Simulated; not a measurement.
Polarisabilities and homonuclear dispersion coefficients (atomic units). Level of theory: scalar-relativistic Kohn-Sham, LDA (Slater exchange, VWN5 correlation), spin-polarised, spherical densities, finite nucleus; open shells are filled with parallel spins first (spin-orbit coupling, left out, can overturn this in heavy ions); Fermi nuclear charge, rms radius of each element as measured or else 0.836 A^(1/3) + 0.57 fm (a radial shooting solver on a logarithmic mesh with Libxc functionals). Response by self-consistent Sternheimer equations with the Hartree and adiabatic LDA kernel, the relativistic mass of each level held fixed and spin-orbit coupling left out. For heavy and open-shell atoms this level of theory can miss by tens of per cent. "Uncoupled" leaves out the induced potential. Quadrupole and octupole values are given only where no p, d or f shell is open.

[
 {"species": "Th", "configuration": "[Rn] 6d2 7s2", "alpha1 (bohr^3)": "142.9", "alpha1, uncoupled": "197.3", "alpha2 (bohr^5)": "-", "alpha3 (bohr^7)": "-", "C6": "2565", "C8": "-", "recommended alpha1": "217 +/- 54"},
 {"species": "Th+", "configuration": "[Rn] 6d1 7s2", "alpha1 (bohr^3)": "81.90", "alpha1, uncoupled": "136.6", "alpha2 (bohr^5)": "-", "alpha3 (bohr^7)": "-", "C6": "1158", "C8": "-", "recommended alpha1": "-"},
 {"species": "Th2+", "configuration": "[Rn] 5f1 6d1", "alpha1 (bohr^3)": "42.12", "alpha1, uncoupled": "247.8", "alpha2 (bohr^5)": "-", "alpha3 (bohr^7)": "-", "C6": "183.8", "C8": "-", "recommended alpha1": "-"},
 {"species": "Th3+", "configuration": "[Rn] 5f1", "alpha1 (bohr^3)": "13.75", "alpha1, uncoupled": "28.32", "alpha2 (bohr^5)": "-", "alpha3 (bohr^7)": "-", "C6": "82.85", "C8": "-", "recommended alpha1": "-"},
 {"species": "Th4+", "configuration": "[Rn]", "alpha1 (bohr^3)": "7.681", "alpha1, uncoupled": "13.03", "alpha2 (bohr^5)": "28.60", "alpha3 (bohr^7)": "179.8", "C6": "54.95", "C8": "1024", "recommended alpha1": "-"},
 {"species": "Th5+", "configuration": "[Hg] 6p5", "alpha1 (bohr^3)": "6.257", "alpha1, uncoupled": "10.47", "alpha2 (bohr^5)": "-", "alpha3 (bohr^7)": "-", "C6": "39.73", "C8": "-", "recommended alpha1": "-"},
 {"species": "Th6+", "configuration": "[Hg] 6p4", "alpha1 (bohr^3)": "5.120", "alpha1, uncoupled": "8.495", "alpha2 (bohr^5)": "-", "alpha3 (bohr^7)": "-", "C6": "28.85", "C8": "-", "recommended alpha1": "-"}
]

Recommended values: Schwerdtfeger and Nagle, table of static dipole polarisabilities (2023 update), measured or computed.

Timing: 7 timed runs behind this needed 1.6 to 2 s of wall time each (median 1.8 s), on one thread (processor not recorded).
